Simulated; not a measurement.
Trial structure: Mg2F4, start arrangement: two monomers face to face.

```xyz
6

Mg     0.0000     0.0000    -1.9100
Mg     0.0000     0.0000     1.9100
F      1.9800     0.0000    -1.9100
F     -1.9800     0.0000    -1.9100
F      0.0000     1.9800     1.9100
F      0.0000    -1.9800     1.9100
```
Charge 0, spin multiplicity 1.

Method: B3LYP (VWN5)-D3(BJ)/def2-TZVP, restricted as run.

After 13 energy evaluations the energy has fallen by 171.9 kJ/mol and the atoms rearrange to a network that is three-dimensional, 5 bonds (4 F with 1 neighbour, 2 Mg with 3 neighbours). Against the start: Newly counted as bonds: Mg1–Mg2 (3.82 → 2.86 Å). The end point (D2d): saddle of order 3, 148i, 148i, 125i cm⁻¹. The lowest imaginary mode moves mainly Mg2, F3, F4. The symmetry of the start probably held the run here.
Displaced along the imaginary mode, the structure relaxes by a further 175.4 kJ/mol and now the atoms rearrange to a network that is three-dimensional, 7 bonds (1 F with 1 neighbour, 3 F with 2 neighbours, 1 Mg with 3 neighbours, 1 Mg with 4 neighbours). No longer counted as bonds: Mg1–Mg2 (2.86 → 2.48 Å). Newly counted as bonds: Mg1–F5 (2.97 → 2.05 Å), Mg1–F6 (2.97 → 2.05 Å), Mg2–F4 (2.97 → 1.85 Å). The end point (C3v): minimum.

Final geometry:
Bond lengths (Å): Mg1–F3 1.763, Mg1–F4 2.046, Mg1–F5 2.046, Mg1–F6 2.046, Mg2–F4 1.848, Mg2–F5 1.848, Mg2–F6 1.848; angles (°): F3–Mg1–F4 133.0, F3–Mg1–F5 132.9, F3–Mg1–F6 132.9, F4–Mg1–F5 78.7, F4–Mg1–F6 78.7, F5–Mg1–F6 78.7, F4–Mg2–F5 89.2, F4–Mg2–F6 89.2, F5–Mg2–F6 89.2, Mg1–F4–Mg2 78.8, Mg1–F5–Mg2 78.8, Mg1–F6–Mg2 78.8.

Another start of this set ends 66.2 kJ/mol lower at this level (planar, 6 bonds (2 F with 1 neighbour, 2 F with 2 neighbours, 2 Mg with 3 neighbours); D2h). Bonds are judged by distance (1.2 times the sum of covalent radii, 1.32 for bridging hydrogen, 1.5 where pieces are held stiffly; atoms across a flat four-ring of two O, N, S or halogen bridges, and doubly bridged s-block atoms, are not joined).
